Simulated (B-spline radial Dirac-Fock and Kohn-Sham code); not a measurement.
# Subshell cross sections of Hs⁶⁺, photon energy 4470 eV

System: Hs⁶⁺, configuration [Rn] 5f14 6d2 (predicted ground configuration).

Input of the calculation (task.json; shells as n, l, electrons):

```json
{"items": [{
  "Z": 108,
  "q": 6,
  "cfg": [[1, 0, 2], [2, 0, 2], [2, 1, 6], [3, 0, 2], [3, 1, 6], [3, 2, 10], [4, 0, 2], [4, 1, 6], [4, 2, 10], [4, 3, 14], [5, 0, 2], [5, 1, 6], [5, 2, 10], [5, 3, 14], [6, 0, 2], [6, 1, 6], [6, 2, 2]],
  "A": 269,
  "rrms": 5.9666,
  "do": ["binding", "quiet", "photo"],
  "hv": [33.3, 40.3, 52.9, 59.9, 62.5, 82.9, 115.0, 196.0, 256.0, 521.0, 763.0, 992.0, 1520.0, 2710.0, 4470.0, 17700.0, 20200.0, 21300.0, 22100.0, 23100.0, 26400.0, 31400.0, 56600.0, 95900.0]
}]}
```

Launch: `python xray_run.py task.json out`

Calculated with a radial finite-basis atomic code, using a relativistic central-field model (Hartree-Slater potential of the initial state, Latter tail, multipole expansion of the photon field, Dirac-Fock thresholds). The asymmetry parameter β is from the dipole term alone. Kinetic energies are from the vacuum level. Open shells are spread statistically over j, without multiplet splitting.

```
subshell  electrons  binding (eV)  kinetic (eV)  σ (kb)     β
      4s          2        2715.5        1754.5    6.73  1.13
   4p1/2          2        2481.0        1989.0    6.93  1.28
   4p3/2          4        1886.1        2583.9    28.4  1.27
   4d3/2          4        1524.0        2946.0    36.0  1.14
   4d5/2          6        1424.1        3045.9       ?     ?
   4f5/2          6         947.0        3523.0    28.5  1.09
   4f7/2          8         918.9        3551.1    34.7  1.07
      5s          2         744.8        3725.2    2.40  1.29
   5p1/2          2         641.8        3828.2    2.51  1.58
   5p3/2          4         479.6        3990.4    8.15  1.45
   5d3/2          4         328.3        4141.7    8.38  1.31
   5d5/2          6         304.5        4165.5    11.3  1.44
   5f5/2          6         126.8        4343.2    4.53  1.14
   5f7/2          8         122.4        4347.6    5.46  1.10
      6s          2         190.1        4279.9   0.591  1.33
   6p1/2          2         152.3        4317.7   0.564  1.62
   6p3/2          4         118.5        4351.5    1.61  1.48
   6d3/2        0.8         76.72        4393.3   0.236  1.34
   6d5/2        1.2         74.07        4395.9   0.314  1.45
```

Q: What are σ and β for 4d5/2?

A: σ = 49.6 kb, the largest of all subshells and 21 % of the total, and β = 1.34.

Run: 11 s of CPU time on 1 thread of Intel(R) Xeon(R) Platinum 8488C (shared host), peak memory 0.47 GiB.
